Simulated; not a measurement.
Values are calculated unless marked as measured or tabulated.
Species: Lv. Configuration: [Rn] 5f14 6d10 7s2 7p3.5 7d0.5 (fractional occupations, a model configuration).

Level of theory: scalar-relativistic Kohn-Sham, LDA (Slater exchange, Perdew-Zunger correlation), spin-polarised, spherical densities, finite nucleus; open shells are filled with parallel spins first (spin-orbit coupling, left out, can overturn this in heavy ions); Fermi nuclear charge, rms radius 6.12 fm (estimated from 0.836 A^(1/3) + 0.57 fm) (a radial shooting solver on a logarithmic mesh with Libxc functionals).

Energy parts (eV):
part                       energy
total                 -1404665.70
kinetic                1922272.66
electron-nucleus      -3800143.68
Hartree                 492435.11
exchange-correlation    -19229.79

Orbitals (lengths in bohr, moments of r in powers of bohr):
| orbital | occ. | eigenvalue (eV) | <r^4> |
|---|---|---|---|
| 1s up | 1 | -211844.2 | 4.928e-08 |
| 1s down | 1 | -211844.2 | 4.928e-08 |
| 2s up | 1 | -43932.77 | 5.836e-06 |
| 2s down | 1 | -43932.76 | 5.836e-06 |
| 2p up | 3 | -32112.16 | 7.703e-06 |
| 2p down | 3 | -32112.14 | 7.703e-06 |
| 3s up | 1 | -11888.11 | 0.0002101 |
| 3s down | 1 | -11888.10 | 0.0002101 |
| 3p up | 3 | -8751.492 | 0.0003328 |
| 3p down | 3 | -8751.477 | 0.0003328 |
| 3d up | 5 | -6988.030 | 0.0002726 |
| 3d down | 5 | -6988.016 | 0.0002726 |
| 4s up | 1 | -3466.754 | 0.003900 |
| 4s down | 1 | -3466.734 | 0.003900 |
| 4p up | 3 | -2453.549 | 0.006680 |
| 4p down | 3 | -2453.528 | 0.006680 |
| 4d up | 5 | -1784.290 | 0.008153 |
| 4d down | 5 | -1784.270 | 0.008153 |
| 4f up | 7 | -1181.597 | 0.007231 |
| 4f down | 7 | -1181.577 | 0.007231 |
| 5s up | 1 | -941.0747 | 0.05457 |
| 5s down | 1 | -941.0405 | 0.05457 |
| 5p up | 3 | -599.4797 | 0.1039 |
| 5p down | 3 | -599.4443 | 0.1039 |
| 5d up | 5 | -351.9593 | 0.1738 |
| 5d down | 5 | -351.9161 | 0.1737 |
| 5f up | 7 | -128.1646 | 0.3606 |
| 5f down | 7 | -128.1087 | 0.3604 |
| 6s up | 1 | -193.6934 | 0.8568 |
| 6s down | 1 | -193.6078 | 0.8566 |
| 6p up | 3 | -96.8927 | 2.156 |
| 6p down | 3 | -96.7907 | 2.146 |
| 6d up | 5 | -28.8783 | 8.067 |
| 6d down | 5 | -28.5732 | 7.781 |
| 7s up | 1 | -24.1810 | 26.91 |
| 7s down | 1 | -23.3756 | 26.02 |
| 7p up | 3 | -7.6581 | 149.8 |
| 7p down | 0.5 | -6.4979 | 164.8 |
| 7d up | 0.5 | -0.4556 | 30450 |
| 7d down | 0 | -0.2339 | 90750 |

The highest occupied level is 7d up at -0.456 eV. The electron density at the nucleus is 5.886e+07 e/bohr^3 (large components only). Summed over all electrons, <r^2> = 151.6 bohr^2, which gives a Langevin (diamagnetic) susceptibility term of -120 x 10^-6 cm^3/mol. Spin moment in Bohr magnetons: 3. The spin density at the nucleus is -122.1 e/bohr^3 (1s -4.7, 2s 1.9, 3s 1.0, 4s 0.0, 5s 0.2, 6s -1.7, 7s -118.8). The density falls to 0.001 e/bohr^3 at r = 4.79 bohr.

The run behind this needed 0.48 s (wall time) on one thread (processor not recorded).
